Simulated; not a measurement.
Coupled-cluster diagnostics for TiHMe3 (C₃H₁₀Ti).

Geometry of the singlet (PBE0-D4/def2-SVP):

Cartesian coordinates in Å:
```
Ti 0.420 0.200 0.128
H 1.899 0.911 0.620
C -0.143 1.034 -1.647
H 0.535 1.900 -1.777
H -1.187 1.389 -1.637
H 0.003 0.334 -2.488
C -0.978 0.580 1.568
H -0.416 0.677 2.516
H -1.717 -0.232 1.665
H -1.498 1.531 1.358
C 0.705 -1.811 -0.059
H 0.273 -2.352 0.801
H 1.804 -1.940 -0.050
H 0.299 -2.222 -0.998
```

Correlated methods freeze 8 core orbitals; core or outer-core shells of Ti are correlated, in sets that lack core-valence functions.

**Question.** Estimate the CCSD(T) correlation energy, the shares of MP2 and (T), T1 and the reference's ⟨S²⟩ for: charge 0, singlet, own geometry in def2-TZVP; and the rough time on 4 threads of Arm Neoverse V1 on a shared host.

**Answer.** 
| state | basis | correlation (eV) | MP2 share (%) | (T) share (%) | T1 | ⟨S²⟩ (pure) | wall time |
| --- | --- | --- | --- | --- | --- | --- | --- |
| charge 0, singlet, own geometry | def2-TZVP | -27.615 | 90.5 | 4.5 | 0.020 | 0.00 (0.00) | 84 s |
Customary marks for T1 are 0.02 (closed shells), 0.045 (open shells) and about 0.05 (3d metals). T1 stays under 0.02 throughout.
